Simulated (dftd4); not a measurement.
Input for dftd4:
```
$ dftd4 mol.xyz --func revpbe --charge 1 --json dftd4.json --noedisp --property

# file mol.xyz
3

P      0.00298876    -0.00086836     0.11361593
H     -0.02221062     1.04462925    -0.84419066
H     -0.02262082    -1.03160389    -0.86004835
```

Task: What does this run give for the partial charges in atom order, dispersion energy?

Result: 
* **partial charges in atom order**: P1 0.25, H2 0.37, H3 0.37
* **dispersion energy**: -0.75 kcal/mol
